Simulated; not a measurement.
The gradient vanishes at this geometry of SiF2Cl2.

```xyz
5

Si     0.0550     0.0550     0.0000
F      1.1914     0.2451    -1.0960
F      0.2451     1.1914     1.0960
Cl    -1.7582     0.2665    -0.8741
Cl     0.2665    -1.7582     0.8741
```
Charge 0, spin multiplicity 1.

Problem. Minimum or saddle, according to PBE/def2-TZVP, restricted?

Solution. Minimum. Harmonic wavenumbers (cm⁻¹): 164, 195, 262, 296, 305, 496, 638, 873, 946.
